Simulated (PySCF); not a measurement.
Rn (radon, neutral) across methods

[Xe] 4f14 5d10 6s2 6p5 7s1, 7s spin antiparallel (an excited configuration). Calculation: PySCF 2.14, in aug-cc-pVTZ-PP with one added diffuse shell each of d, f type with ECP60MDF (6s5p5d3f, 67 functions); a scalar-relativistic core potential.

```json
{"method": "PBE", "E (hartree)": "-288.4230", "mean ε 6p α (eV)": "-10.889", "mean ε 6p β (eV)": "-10.319", "mean ε 7s β (eV)": "-1.995", "Σ⟨r²⟩ (bohr²)": "88.15", "⟨S²⟩": "1.003"}
{"method": "PBE0", "E (hartree)": "-288.4134", "mean ε 6p α (eV)": "-12.226", "mean ε 6p β (eV)": "-11.565", "mean ε 7s β (eV)": "-2.405", "Σ⟨r²⟩ (bohr²)": "88.26", "⟨S²⟩": "1.004"}
{"method": "M06-L", "E (hartree)": "-288.5183", "mean ε 6p α (eV)": "-10.839", "mean ε 6p β (eV)": "-10.181", "mean ε 7s β (eV)": "-1.887", "Σ⟨r²⟩ (bohr²)": "89.04", "⟨S²⟩": "1.005"}
{"method": "UHF", "E (hartree)": "-287.26201", "mean ε 6p α (eV)": "-15.299", "mean ε 6p β (eV)": "-14.276", "mean ε 7s β (eV)": "-3.170", "Σ⟨r²⟩ (bohr²)": "89.80", "⟨S²⟩": "1.010"}
{"method": "r2SCAN", "E (hartree)": "-288.5245", "mean ε 6p α (eV)": "-11.417", "mean ε 6p β (eV)": "-10.639", "mean ε 7s β (eV)": "-2.081", "Σ⟨r²⟩ (bohr²)": "88.37", "⟨S²⟩": "1.006"}
{"method": "MN15", "E (hartree)": "-287.8095", "mean ε 6p α (eV)": "-12.772", "mean ε 6p β (eV)": "-12.196", "mean ε 7s β (eV)": "-2.792", "Σ⟨r²⟩ (bohr²)": "87.43", "⟨S²⟩": "1.004"}
{"method": "wB97X-V", "E (hartree)": "-288.3812", "mean ε 6p α (eV)": "-14.510", "mean ε 6p β (eV)": "-13.890", "mean ε 7s β (eV)": "-3.502", "Σ⟨r²⟩ (bohr²)": "88.02", "⟨S²⟩": "1.003"}
{"method": "LDA", "E (hartree)": "-288.0744", "mean ε 6p α (eV)": "-11.021", "mean ε 6p β (eV)": "-10.468", "mean ε 7s β (eV)": "-2.090", "Σ⟨r²⟩ (bohr²)": "87.64", "⟨S²⟩": "1.001"}
{"method": "CAM-B3LYP", "E (hartree)": "-288.3986", "mean ε 6p α (eV)": "-13.478", "mean ε 6p β (eV)": "-12.843", "mean ε 7s β (eV)": "-3.012", "Σ⟨r²⟩ (bohr²)": "88.00", "⟨S²⟩": "1.003"}
```

Energies and moments cover only the electrons outside the core potential. Spin-orbit coupling, absent here, splits the open shell strongly. The outer electron is Rydberg-like, and this basis confines it to a smaller radius and binds it less than a complete one would. With the s spin flipped the determinant is a mixture of two multiplicities, not a spectroscopic state.
